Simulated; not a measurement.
Input (B3LYP-D3(BJ)/def2-TZVP):

Input:
```yaml
crystal:
  periodic: [false, false, false]
  atoms:
    - {symbol: C, position_ang: [-2.18030637, -0.08199889, -0.06513177]}
    - {symbol: C, position_ang: [-0.77787764, -0.41026788, -0.57205600]}
    - {symbol: C, position_ang: [0.32103685, 0.21318932, 0.29080381]}
    - {symbol: C, position_ang: [1.73267924, -0.09763737, -0.19167177]}
    - {symbol: C, position_ang: [2.97248794, 0.54776767, 0.68542472]}
    - {symbol: O, position_ang: [2.55425906, 1.23451375, 1.65627872]}
    - {symbol: H, position_ang: [-2.30910792, -0.44815522, 0.95238354]}
    - {symbol: H, position_ang: [-2.94801867, -0.53684645, -0.69450380]}
    - {symbol: H, position_ang: [-2.33634866, 0.99579833, -0.05789549]}
    - {symbol: H, position_ang: [-0.64816105, -1.49763878, -0.59097893]}
    - {symbol: H, position_ang: [-0.67503214, -0.05141287, -1.60168515]}
    - {symbol: H, position_ang: [0.21996335, -0.14250728, 1.32084025]}
    - {symbol: H, position_ang: [0.19349965, 1.29988969, 0.31284257]}
    - {symbol: H, position_ang: [1.89465828, -1.18527835, -0.20463239]}
    - {symbol: H, position_ang: [1.86429285, 0.25972447, -1.22334276]}
basis:
  gaussian:
    orbitals: def2-TZVP
hamiltonian:
  xc: b3lyp
  dispersion: d3bj
total_charge: -1
relax: {f_tol: 0.002, max_steps: 150}
```

End of the output:

```
integrals: 0.16 GiB planned
1447 factors; their error is unknown
0.32 GiB of the device are held for the grids
1.28 GiB of device memory are held for the factors and their scratch space
mean field: 1.26 GiB planned
mean field -7380.68777054 eV, -271.2352727576 hartree, gradient 2.0e-5 eV, S^2 0.000000; 0 other end points of the search recorded, 0 dependent functions left out
the calculation of the forces begins
reference -7380.68807049 eV, -271.2352837805 hartree; 24, 24 occupied and 216, 216 virtual orbitals, 1447 factors
relax step  38: F+E_penalty+E_count = -7381.18425880 eV  Δ(F+E_penalty+E_count) = -2.252e-6 eV  max|allowed force component| = 3.120e-3 eV/Å  Δτ_max = 0.0034 Å  (35 SCF iters, accepted)
these checks for a lower state are left out or cut short: starts, cluster_reference, orbital_swaps, neighbouring_geometries, increment
integrals: 0.16 GiB planned
1447 factors; their error is unknown
0.32 GiB of the device are held for the grids
1.28 GiB of device memory are held for the factors and their scratch space
mean field: 1.26 GiB planned
mean field evaluation 288: about -7380.6878 eV, gradient 2.0e-5 eV
mean field -7380.68779177 eV, -271.2352735377 hartree, gradient 2.0e-5 eV, S^2 0.000000; 0 other end points of the search recorded, 0 dependent functions left out
the calculation of the forces begins
reference -7380.68809172 eV, -271.2352845608 hartree; 24, 24 occupied and 216, 216 virtual orbitals, 1447 factors
relax step  39: F+E_penalty+E_count = -7381.18425977 eV  Δ(F+E_penalty+E_count) = -9.747e-7 eV  max|allowed force component| = 1.080e-3 eV/Å  Δτ_max = 0.0011 Å  (35 SCF iters, accepted)
integrals: 0.16 GiB planned
1447 factors; their error is unknown
0.32 GiB of the device are held for the grids
1.28 GiB of device memory are held for the factors and their scratch space
mean field: 1.26 GiB planned
mean field -7380.68779177 eV, -271.2352735377 hartree, gradient 2.0e-5 eV, S^2 0.000000; 1 other end points of the search recorded, 0 dependent functions left out
the calculation of the forces begins
reference -7380.68809172 eV, -271.2352845608 hartree; 24, 24 occupied and 216, 216 virtual orbitals, 1447 factors
Total energy: -7381.18455973 eV, -271.2535294234 hartree
Atom 0 at    -2.187534    -0.050746    -0.072201 Å, force     0.000006    -0.000032     0.000018 eV/Å
Atom 1 at    -0.783362    -0.371284    -0.592907 Å, force     0.000319     0.000064    -0.000035 eV/Å
Atom 2 at     0.331511     0.071142     0.354230 Å, force     0.000190     0.000051    -0.000339 eV/Å
Atom 3 at     1.756752    -0.201744    -0.103005 Å, force     0.000036     0.000444     0.000900 eV/Å
Atom 4 at     2.935374     0.654802     0.667688 Å, force    -0.001080     0.000262    -0.000308 eV/Å
Atom 5 at     2.476069     1.659300     1.218247 Å, force     0.000423    -0.000582    -0.000169 eV/Å
Atom 6 at    -2.372010    -0.553347     0.881966 Å, force    -0.000019    -0.000004     0.000049 eV/Å
Atom 7 at    -2.971718    -0.362624    -0.770567 Å, force     0.000000    -0.000037    -0.000035 eV/Å
Atom 8 at    -2.299526     1.023304     0.100653 Å, force     0.000058     0.000041    -0.000033 eV/Å
Atom 9 at    -0.706336    -1.448559    -0.782812 Å, force    -0.000080    -0.000052     0.000014 eV/Å
Atom 10 at    -0.638005     0.114165    -1.565025 Å, force    -0.000029    -0.000033    -0.000055 eV/Å
Atom 11 at     0.169861    -0.400744     1.333031 Å, force     0.000110    -0.000017    -0.000030 eV/Å
Atom 12 at     0.255516     1.151098     0.538775 Å, force     0.000199    -0.000162     0.000081 eV/Å
Atom 13 at     2.021524    -1.263463    -0.031240 Å, force    -0.000044     0.000089    -0.000071 eV/Å
Atom 14 at     1.889909     0.077840    -1.160156 Å, force    -0.000090    -0.000032     0.000015 eV/Å
Dipole moment:    -1.822062    -0.525306    -0.487428 e Å
```
